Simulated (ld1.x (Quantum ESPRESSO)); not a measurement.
## Ni (Z = 28): TM pseudisation with LDA (PZ), scalar-relativistic reference atom.

ld1.x (Quantum ESPRESSO) 7.5 was run on this input:

```
&input
   title='Ni', zed=28., rel=1, dft='PZ', iswitch=3,
   config='[Ar] 3d8 4s1.5 4p0.5',
   nld=3, rlderiv=3.50, eminld=-3.0, emaxld=5.0, deld=0.02
 /
 &inputp
   pseudotype=2, tm=.true., lloc=-2, rcloc=0.60,
   nlcc=.true., new_core_ps=.true., rcore=0.45,
   file_pseudopw='Ni.UPF', file_wfcaegen='ae.wfc', file_wfcncgen='nc.wfc', file_beta='beta', file_chi='chi'
 /
3
4S  1  0   1.50   0.00  1.75  1.75  0.0
4P  2  1   0.50   0.00  3.20  3.20  0.0
3D  3  2   8.00   0.00  0.70  0.70  0.0
 &test
   configts(1)='3d8 4s1.5 4p0.5'
 /
```

Command:

```bash
ld1.x < Ni.in > Ni.out
```

Resulting log (shortened: banner, matrices, multipoles, cross overlaps and the repeated all-electron block are left out):

```
Program LD1 v.7.5
     --------------------------- All-electron run ----------------------------

     Ni
     scalar relativistic calculation

     atomic number is 28.00
     dft =PZ   lsd =0 sic =0 latt =0  beta=0.20 tr2=1.0E-14
     Exchange-correlation= PZ
                           (   1   1   0   0   0   0   0)
     mesh =1195 r(mesh) =  98.77016 a.u. xmin = -7.00 dx = 0.01250
     1 Ry =  13.60569312 eV, c = 137.03599908

     n l     nl                  e(Ry)          e(Ha)          e(eV)
     1 0     1S 1( 2.00)      -602.4073      -301.2036     -8196.1683
     2 0     2S 1( 2.00)       -72.0889       -36.0445      -980.8199
     2 1     2P 1( 6.00)       -62.1173       -31.0587      -845.1495
     3 0     3S 1( 2.00)        -8.1970        -4.0985      -111.5262
     3 1     3P 1( 6.00)        -5.3130        -2.6565       -72.2868
     3 2     3D 1( 8.00)        -0.7455        -0.3727       -10.1424
     4 0     4S 1( 1.50)        -0.4800        -0.2400        -6.5306
     4 1     4P 1( 0.50)        -0.1361        -0.0680        -1.8513

     final scf error:  5.2E-15 reached in  27 iterations

     Etot =   -3035.943023 Ry,   -1517.971511 Ha,  -41306.109107 eV

     Ekin =    3076.794346 Ry,    1538.397173 Ha,   41861.919679 eV
     Encl =   -7289.946128 Ry,   -3644.973064 Ha,  -99184.769906 eV
     Eh   =    1298.542225 Ry,     649.271112 Ha,   17667.567015 eV
     Exc  =    -121.333465 Ry,     -60.666733 Ha,   -1650.825895 eV

     normalization and overlap integrals

     s(1S/1S) =  1.000000  <r> =   0.0542  <r2> =    0.0039  r(max) =   0.0353
     s(2S/2S) =  1.000000  <r> =   0.2454  <r2> =    0.0711  r(max) =   0.2055
     s(2P/2P) =  1.000000  <r> =   0.2155  <r2> =    0.0570  r(max) =   0.1641
     s(3S/3S) =  1.000000  <r> =   0.7416  <r2> =    0.6358  r(max) =   0.6410
     s(3P/3P) =  1.000000  <r> =   0.7795  <r2> =    0.7184  r(max) =   0.6491
     s(3D/3D) =  1.000000  <r> =   1.0058  <r2> =    1.3675  r(max) =   0.6252
     s(4S/4S) =  1.000000  <r> =   2.7399  <r2> =    8.7666  r(max) =   2.2096
     s(4P/4P) =  1.000000  <r> =   4.0961  <r2> =   20.2851  r(max) =   3.0581

     ------------------------ End of All-electron run ------------------------

     --------------------- Generating NC pseudopotential ---------------------

      Generating local potential from pseudized AE potential:
      Matching radius rcloc =   0.6000
      Enforcing V''(0)=0 (lloc=-2)

      Local pseudo, rcloc= 0.602 Estimated cut-off energy=    83.56 Ry

      Computing core charge for nlcc:

       r > 0.45 : true rho core
      Core charge pseudized with two Bessel functions
      Integrated core pseudo-charge :  10.62

      Wfc   4S  rcut= 1.764  Using Troullier-Martins method

      Wfc   4P  rcut= 3.215  Using Troullier-Martins method

      Wfc   3D  rcut= 0.700  Using Troullier-Martins method

     ------------------- End of pseudopotential generation -------------------

     Computing logarithmic derivative in   3.48708
     Computing logarithmic derivative in   3.48708
     Computing the partial wave expansion
     R is outside the sphere for l=    0 j= 0.00
     R is outside the sphere for l=    1 j= 0.00
     R is outside the sphere for l=    2 j= 0.00

     ---------------------- Testing the pseudopotential ----------------------

     Ni
     scalar relativistic calculation

     atomic number is 28.00   valence charge is 10.00
     dft =PZ   lsd =0 sic =0 latt =0  beta=0.20 tr2=1.0E-14
     mesh =1195 r(mesh) =  98.77016 xmin = -7.00 dx = 0.01250

     n l     nl             e AE (Ry)        e PS (Ry)    De AE-PS (Ry)
     3 2     3D   1( 8.00)       -0.74545       -0.74527       -0.00018
     1 0     4S   1( 1.50)       -0.47999       -0.47999        0.00000
     2 1     4P   1( 0.50)       -0.13607       -0.13607        0.00000

     eps = 5.1E-16  iter =  8

     Etot =   -3035.943023 Ry,   -1517.971511 Ha,  -41306.109107 eV
     Etotps =  -102.469540 Ry,     -51.234770 Ha,   -1394.169109 eV

     Ekin =     139.411485 Ry,      69.705743 Ha,    1896.789889 eV
     Encl =    -248.362725 Ry,    -124.181362 Ha,   -3379.147016 eV
     Ehrt =      73.532193 Ry,      36.766097 Ha,    1000.456455 eV
     Ecxc =     -43.305114 Ry,     -21.652557 Ha,    -589.196094 eV
     (Ecc =     -23.972796 Ry,     -11.986398 Ha,    -326.166500 eV)
     Epseu=     -23.745379 Ry,     -11.872690 Ha,    -323.072343 eV

     ---------------------- End of pseudopotential test ----------------------
```

Note: ghost states, extra bound levels that the all-electron valence spectrum of the same l lacks: s at -260.0 eV, p at -68.6 eV. A true bound ghost makes a file unfit for plane-wave use.

Generation and configuration tests took about 1.3 s on one core of a shared server CPU.

Transferability test of the new file with ld1.x, input:

```
&input
   title='Ni', zed=28., rel=1, dft='PZ', iswitch=2,
   config='[Ar] 3d8 4s1.5 4p0.5'
 /
 &test
   file_pseudo='Ni.UPF', nconf=10,
   configts(1)='3d8 4s1.5 4p0.5',
   configts(2)='3d8 4s2 4p0',
   configts(3)='3d8 4s1 4p0',
   configts(4)='3d8 4s0 4p0',
   configts(5)='3d8 4s1 4p1',
   configts(6)='3d6 4s0 4p0',
   configts(7)='3d8 4s0 4p1',
   configts(8)='3d7 4s0 4p0',
   configts(9)='3d8 4s1.5 4p0.5', lsdts(9)=1,
   configts(10)='3d8 4s2 4p0', lsdts(10)=1
 /
```

```bash
ld1.x < Ni.test.in > Ni.test.out
```

Pseudopotential blocks of its output, shortened (energy terms left out; the distinct warnings before each block abridged to one line each):

```
     ---------------------- Testing the pseudopotential ----------------------

     n l     nl             e AE (Ry)        e PS (Ry)    De AE-PS (Ry)
     3 2     3D   1( 8.00)       -0.74545       -0.74527       -0.00018
     1 0     4S   1( 1.50)       -0.47999       -0.47999        0.00000
     2 1     4P   1( 0.50)       -0.13607       -0.13607        0.00000

     eps = 4.7E-15  iter =  5

     Etot =   -3035.943023 Ry,   -1517.971511 Ha,  -41306.109107 eV
     Etotps =  -102.469539 Ry,     -51.234770 Ha,   -1394.169105 eV

     ---------------------- End of pseudopotential test ----------------------

          ---------------------- Testing the pseudopotential ----------------------

     n l     nl             e AE (Ry)        e PS (Ry)    De AE-PS (Ry)
     3 2     3D   1( 8.00)       -0.67162       -0.67259        0.00096
     1 0     4S   1( 2.00)       -0.43115       -0.43105       -0.00009
     2 1     4P   1( 0.00)       -0.09863       -0.09856       -0.00007

     eps = 5.3E-15  iter =  7

     Etot =   -3036.111944 Ry,   -1518.055972 Ha,  -41308.407400 eV
     Etotps =  -102.638472 Ry,     -51.319236 Ha,   -1396.467557 eV
     dEtot_ae =      -0.168921 Ry
     dEtot_ps =      -0.168933 Ry,   Delta E=       0.000012 Ry

     ---------------------- End of pseudopotential test ----------------------

          ---------------------- Testing the pseudopotential ----------------------

     n l     nl             e AE (Ry)        e PS (Ry)    De AE-PS (Ry)
     3 2     3D   1( 8.00)       -1.34216       -1.33868       -0.00348
     1 0     4S   1( 1.00)       -0.99315       -0.99417        0.00102
     2 1     4P   1( 0.00)       -0.57324       -0.57420        0.00096

     eps = 3.4E-16  iter =  7

     Etot =   -3035.406302 Ry,   -1517.703151 Ha,  -41298.806649 eV
     Etotps =  -101.932443 Ry,     -50.966221 Ha,   -1386.861533 eV
     dEtot_ae =       0.536721 Ry
     dEtot_ps =       0.537097 Ry,   Delta E=      -0.000376 Ry

     ---------------------- End of pseudopotential test ----------------------

          Warning: n=2, l=1 expected 0 nodes, found 1
     ---------------------- Testing the pseudopotential ----------------------

     n l     nl             e AE (Ry)        e PS (Ry)    De AE-PS (Ry)
     3 2     3D   1( 8.00)       -2.10990       -2.10201       -0.00789  !
     1 0     4S   1( 0.00)       -1.60533       -1.61082        0.00549  !
     2 1     4P   1( 0.00)       -1.10670       -1.10670        0.00000

     eps = 2.6E-16  iter =  7

     Etot =   -3034.108361 Ry,   -1517.054180 Ha,  -41281.147256 eV
     Etotps =  -100.631637 Ry,     -50.315819 Ha,   -1369.163177 eV
     dEtot_ae =       1.834662 Ry
     dEtot_ps =       1.837902 Ry,   Delta E=      -0.003240 Ry

     ---------------------- End of pseudopotential test ----------------------

          ---------------------- Testing the pseudopotential ----------------------

     n l     nl             e AE (Ry)        e PS (Ry)    De AE-PS (Ry)
     3 2     3D   1( 8.00)       -0.81217       -0.81082       -0.00135
     1 0     4S   1( 1.00)       -0.52244       -0.52246        0.00001
     2 1     4P   1( 1.00)       -0.16628       -0.16632        0.00004

     eps = 1.5E-15  iter =  9

     Etot =   -3035.767989 Ry,   -1517.883994 Ha,  -41303.727647 eV
     Etotps =  -102.294495 Ry,     -51.147247 Ha,   -1391.787505 eV
     dEtot_ae =       0.175034 Ry
     dEtot_ps =       0.175044 Ry,   Delta E=      -0.000010 Ry

     ---------------------- End of pseudopotential test ----------------------

          Warning: n=1, l=0 expected 0 nodes, found 1
     ---------------------- Testing the pseudopotential ----------------------

     n l     nl             e AE (Ry)        e PS (Ry)    De AE-PS (Ry)
     3 2     3D   1( 6.00)       -5.05494       -5.15506        0.10012  !
     1 0     4S   1( 0.00)       -3.43060       -3.43060        0.00000
     2 1     4P   1( 0.00)       -2.74049       -2.74049        0.00000

     eps = 1.3E-16  iter =  9

     Etot =   -3027.077101 Ry,   -1513.538551 Ha,  -41185.482099 eV
     Etotps =   -93.535626 Ry,     -46.767813 Ha,   -1272.617022 eV
     dEtot_ae =       8.865922 Ry
     dEtot_ps =       8.933913 Ry,   Delta E=      -0.067992 Ry

     ---------------------- End of pseudopotential test ----------------------

          ---------------------- Testing the pseudopotential ----------------------

     n l     nl             e AE (Ry)        e PS (Ry)    De AE-PS (Ry)
     3 2     3D   1( 8.00)       -1.45792       -1.45215       -0.00578  !
     1 0     4S   1( 0.00)       -1.06639       -1.06709        0.00070
     2 1     4P   1( 1.00)       -0.63661       -0.63755        0.00094

     eps = 3.8E-15  iter =  9

     Etot =   -3034.981995 Ry,   -1517.490997 Ha,  -41293.033656 eV
     Etotps =  -101.508187 Ry,     -50.754094 Ha,   -1381.089247 eV
     dEtot_ae =       0.961028 Ry
     dEtot_ps =       0.961352 Ry,   Delta E=      -0.000324 Ry

     ---------------------- End of pseudopotential test ----------------------

          ---------------------- Testing the pseudopotential ----------------------

     n l     nl             e AE (Ry)        e PS (Ry)    De AE-PS (Ry)
     3 2     3D   1( 7.00)       -3.48270       -3.50781        0.02511  !
     1 0     4S   1( 0.00)       -2.46620       -2.47348        0.00728  !
     2 1     4P   1( 0.00)       -1.86648       -1.86648        0.00000

     eps = 1.3E-15  iter =  7

     Etot =   -3031.330247 Ry,   -1515.665124 Ha,  -41243.349100 eV
     Etotps =   -97.847932 Ry,     -48.923966 Ha,   -1331.288933 eV
     dEtot_ae =       4.612775 Ry
     dEtot_ps =       4.621607 Ry,   Delta E=      -0.008832 Ry

     ---------------------- End of pseudopotential test ----------------------

          ---------------------- Testing the pseudopotential ----------------------

     n l     nl             e AE (Ry)        e PS (Ry)    De AE-PS (Ry)
     3 2     3D   1( 5.00)       -0.80159       -0.80270        0.00111
     1 0     4S   1( 1.00)       -0.50554       -0.50521       -0.00033
     2 1     4P   1( 0.50)       -0.15244       -0.15225       -0.00019
     3 2     3D   2( 3.00)       -0.65828       -0.65599       -0.00228
     1 0     4S   2( 0.50)       -0.43601       -0.43675        0.00074
     2 1     4P   2( 0.00)       -0.10657       -0.10699        0.00042

     eps = 3.2E-15  iter = 12

     Etot =   -3036.028901 Ry,   -1518.014450 Ha,  -41307.277533 eV
     Etotps =  -102.556907 Ry,     -51.278454 Ha,   -1395.357810 eV
     dEtot_ae =      -0.085878 Ry
     dEtot_ps =      -0.087368 Ry,   Delta E=       0.001490 Ry

     ---------------------- End of pseudopotential test ----------------------

          ---------------------- Testing the pseudopotential ----------------------

     n l     nl             e AE (Ry)        e PS (Ry)    De AE-PS (Ry)
     3 2     3D   1( 5.00)       -0.73198       -0.73407        0.00209
     1 0     4S   1( 1.00)       -0.44254       -0.44196       -0.00058
     2 1     4P   1( 0.00)       -0.10262       -0.10229       -0.00034
     3 2     3D   2( 3.00)       -0.59791       -0.59610       -0.00181
     1 0     4S   2( 1.00)       -0.41875       -0.41939        0.00063
     2 1     4P   2( 0.00)       -0.09479       -0.09505        0.00027

     eps = 4.7E-15  iter = 12

     Etot =   -3036.178997 Ry,   -1518.089499 Ha,  -41309.319706 eV
     Etotps =  -102.707494 Ry,     -51.353747 Ha,   -1397.406649 eV
     dEtot_ae =      -0.235975 Ry
     dEtot_ps =      -0.237955 Ry,   Delta E=       0.001980 Ry

     ---------------------- End of pseudopotential test ----------------------
```
